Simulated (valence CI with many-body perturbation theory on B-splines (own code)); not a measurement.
E1 transitions of Cm XC

Calculated by valence CI with perturbative core correlation (CI+MBPT): five valence electrons over a frozen Dirac-Fock core [He], a basis of 11 s, 11 p, 10 d, 8 f, 5 g, 2 h functions for each j, with the one-electron correlation potential Σ1 (screened to all orders), the two-electron term Σ2, the three-electron term Σ3, Breit, model QED; selected single and double excitations, second order for the rest, scaled by the run's own slope (own B-spline code, finite nucleus).

No measured spectrum was set against this ion. As an estimate, large intervals hold to a few tenths of a per cent, small ones and those within an open d or f shell to about a per cent. Among the levels kept, up to 7600 cm⁻¹ of a level comes from second order outside the variational space, and about a tenth of that is noise between levels of different J, which matters for small intervals.

Lines 1 to 50 of 600 in falling wavelength, among levels below 1961.9 Ry, chosen from the strongest by gf and those to the six lowest levels. Wavelengths and rates use the calculated energies. Electric multipoles are in the length gauge, E1 and E2 with the static RPA response of the core. Weak lines are less certain than strong ones. Lines between different terms over intervals too small for the method are left out, as are lines whose strength nearly cancels. The highest levels of a list are the least certain.

Levels are named by their leading jj configuration (3d3/2^4 stands for four electrons in 3d with j = 3/2), which in mixed levels can hold well under half, so a name can repeat and another be missing. Letters in brackets count levels of one name in rising energy.

```tsv
λ vac (Å)	Upper	Lower	A (s⁻¹)	S (a.u.)
1652	(2s^2 2p1/2^2 6h11/2) J=11/2	(2s^2 2p1/2^2 6g9/2) J=9/2	2.23e+07	5.95e-01
1090	(2s^2 2p1/2^2 6h9/2) J=9/2	(2s^2 2p1/2^2 6g7/2) J=7/2	7.59e+07	4.84e-01
1018	(2s^2 2p1/2^2 6g9/2) J=9/2	(2s^2 2p1/2^2 6f7/2) J=7/2	1.69e+08	8.79e-01
675.5	(2s^2 2p1/2^2 6p1/2) J=1/2	(2s^2 2p1/2^2 6s) J=1/2	6.35e+08	1.93e-01
607.7	(2s^2 2p1/2^2 6g7/2) J=7/2	(2s^2 2p1/2^2 6f5/2) J=5/2	7.64e+08	6.77e-01
599.6	(2s^2 2p1/2^2 5g9/2) J=9/2	(2s^2 2p1/2^2 5f7/2) J=7/2	2.58e+08	2.75e-01
482.7	(2s^2 2p1/2^2 6f7/2) J=7/2	(2s^2 2p1/2^2 6d5/2) J=5/2	2.05e+09	9.10e-01
358.1	(2s^2 2p1/2^2 5g7/2) J=7/2	(2s^2 2p1/2^2 5f5/2) J=5/2	1.17e+09	2.11e-01
278.7	(2s^2 2p1/2^2 5f7/2) J=7/2	(2s^2 2p1/2^2 5d5/2) J=5/2	4.38e+09	3.74e-01
247.9	(2s^2 2p1/2^2 6f5/2) J=5/2	(2s^2 2p1/2^2 6d3/2) J=3/2	1.41e+10	6.34e-01
219.4	(2s^2 2p1/2^2 6d5/2) J=5/2	(2s^2 2p1/2^2 6p3/2) J=3/2	2.36e+10	7.39e-01
201.2	(2s^2 2p1/2 2p3/2 4p1/2) J=5/2	(2s^2 2p1/2 2p3/2 4s) J=3/2 [b]	2.15e+09	5.18e-02
192.3	(2s^2 2p1/2 2p3/2 4p1/2) J=5/2	(2s^2 2p1/2 2p3/2 4s) J=5/2	2.22e+09	4.67e-02
181.4	(2s^2 2p1/2^2 4f7/2) J=7/2	(2s^2 2p1/2^2 4d5/2) J=5/2	2.78e+09	6.55e-02
147.0	(2s^2 2p1/2 2p3/2 4p1/2) J=3/2 [b]	(2s^2 2p1/2 2p3/2 4s) J=5/2	7.00e+09	4.39e-02
142.4	(2s^2 2p1/2^2 5f5/2) J=5/2	(2s^2 2p1/2^2 5d3/2) J=3/2	3.05e+10	2.61e-01
126.4	(2s^2 2p1/2^2 5d5/2) J=5/2	(2s^2 2p1/2^2 5p3/2) J=3/2	5.61e+10	3.35e-01
106.6	(2s 2p1/2^2 2p3/2 3d5/2) J=7/2 [b]	(2s^2 2p1/2^2 4d5/2) J=5/2	8.19e+09	3.91e-02
73.50	(2s^2 2p1/2^2 4f5/2) J=5/2	(2s^2 2p1/2^2 4d3/2) J=3/2	6.07e+10	7.14e-02
66.96	(2s^2 2p1/2^2 6d3/2) J=3/2	(2s^2 2p1/2^2 6p1/2) J=1/2	6.53e+11	3.87e-01
64.96	(2s^2 2p1/2^2 6p3/2) J=3/2	(2s^2 2p1/2^2 6s) J=1/2	7.37e+11	3.99e-01
64.00	(2s^2 2p1/2^2 4d5/2) J=5/2	(2s^2 2p1/2^2 4p3/2) J=3/2	1.55e+11	1.21e-01
52.81	(2s 2p1/2 2p3/2^2 3p1/2) J=5/2 [b]	(2s 2p1/2 2p3/2^2 3s) J=7/2	4.12e+10	1.80e-02
38.21	(2s^2 2p1/2^2 5d3/2) J=3/2	(2s^2 2p1/2^2 5p1/2) J=1/2	1.59e+12	1.76e-01
37.03	(2s^2 2p1/2^2 5p3/2) J=3/2	(2s^2 2p1/2^2 5s) J=1/2	1.87e+12	1.87e-01
28.64	(2s^2 2p1/2^2 4f7/2) J=7/2	(2s 2p1/2^2 2p3/2 3p3/2) J=5/2 [b]	1.50e+11	1.39e-02
28.19	(2s^2 2p1/2 2p3/2 3d5/2) J=3/2 [b]	(2s^2 2p1/2 2p3/2 3p3/2) J=1/2 [b]	1.93e+11	8.52e-03
27.84	(2s 2p1/2^2 2p3/2 3d5/2) J=5/2 [a]	(2s 2p1/2^2 2p3/2 3p3/2) J=5/2 [a]	1.37e+11	8.77e-03
27.62	(2s^2 2p3/2^2 3d5/2) J=5/2 [a]	(2s^2 2p3/2^2 3p3/2) J=3/2 [a]	2.26e+11	1.41e-02
27.53	(2s 2p1/2^2 2p3/2 3d5/2) J=7/2 [a]	(2s 2p1/2^2 2p3/2 3p3/2) J=5/2 [a]	3.68e+11	3.03e-02
27.52	(2s 2p1/2^2 2p3/2 3d5/2) J=9/2	(2s 2p1/2^2 2p3/2 3p3/2) J=7/2	4.39e+11	4.51e-02
27.50	(2s^2 2p3/2^2 3d5/2) J=3/2	(2s^2 2p3/2^2 3p3/2) J=3/2 [a]	1.90e+11	7.82e-03
27.28	(2s 2p1/2^2 2p3/2 3d5/2) J=3/2 [b]	(2s 2p1/2^2 2p3/2 3p3/2) J=1/2 [b]	3.44e+11	1.38e-02
27.27	(2s^2 2p1/2 2p3/2 3d5/2) J=5/2 [b]	(2s^2 2p1/2 2p3/2 3p3/2) J=3/2 [b]	1.59e+11	9.54e-03
27.13	(2s^2 2p1/2 2p3/2 3d5/2) J=7/2 [a]	(2s^2 2p1/2 2p3/2 3p3/2) J=5/2 [a]	2.32e+11	1.83e-02
27.05	(2s^2 2p3/2^2 3d5/2) J=5/2 [b]	(2s^2 2p3/2^2 3p3/2) J=3/2 [b]	1.32e+11	7.75e-03
27.05	(2s 2p1/2^2 2p3/2 3d5/2) J=5/2 [b]	(2s 2p1/2^2 2p3/2 3p3/2) J=3/2 [b]	4.07e+11	2.38e-02
26.90	(2s^2 2p1/2 2p3/2 3d5/2) J=7/2 [b]	(2s^2 2p1/2 2p3/2 3p3/2) J=5/2 [b]	3.82e+11	2.93e-02
26.71	(2s^2 2p1/2^2 3d5/2) J=5/2	(2s^2 2p1/2^2 3p3/2) J=3/2	4.99e+11	2.82e-02
26.47	(2s^2 2p1/2 2p3/2 3d5/2) J=9/2	(2s^2 2p1/2 2p3/2 3p3/2) J=7/2	5.08e+11	4.65e-02
26.31	(2s^2 2p3/2^2 3d5/2) J=7/2	(2s^2 2p3/2^2 3p3/2) J=5/2	4.24e+11	3.05e-02
26.26	(2s^2 2p3/2^2 3d5/2) J=7/2	(2s^2 2p3/2^2 3p3/2) J=7/2	1.00e+11	7.17e-03
26.25	(2s 2p1/2^2 2p3/2 3d5/2) J=5/2 [a]	(2s 2p1/2^2 2p3/2 3p3/2) J=3/2 [a]	3.03e+11	1.62e-02
26.17	(2s^2 2p3/2^2 3d5/2) J=9/2	(2s^2 2p3/2^2 3p3/2) J=7/2	5.68e+11	5.03e-02
25.80	(2s^2 2p1/2 2p3/2 3d5/2) J=5/2 [a]	(2s^2 2p1/2 2p3/2 3p3/2) J=3/2 [a]	3.51e+11	1.79e-02
25.78	(2s 2p1/2^2 2p3/2 3d5/2) J=7/2 [b]	(2s 2p1/2^2 2p3/2 3p3/2) J=5/2 [b]	3.56e+11	2.41e-02
25.76	(2s 2p1/2^2 2p3/2 3p3/2) J=5/2 [a]	(2s^2 2p1/2 2p3/2 3p3/2) J=3/2 [b]	1.70e+11	8.63e-03
25.41	(2s^2 2p3/2^2 3d5/2) J=1/2	(2s^2 2p3/2^2 3p3/2) J=1/2	4.10e+11	6.64e-03
25.31	(2s 2p1/2^2 2p3/2 3p3/2) J=7/2	(2s^2 2p1/2 2p3/2 3p3/2) J=5/2 [a]	3.40e+11	2.18e-02
24.92	(2s 2p1/2^2 2p3/2 3p3/2) J=3/2 [a]	(2s^2 2p1/2 2p3/2 3p3/2) J=1/2 [a]	2.12e+11	6.47e-03
```

Time and hardware: the run behind this took 2.6 min (wall time) on one thread of Arm Neoverse V1. The host was shared with other jobs.
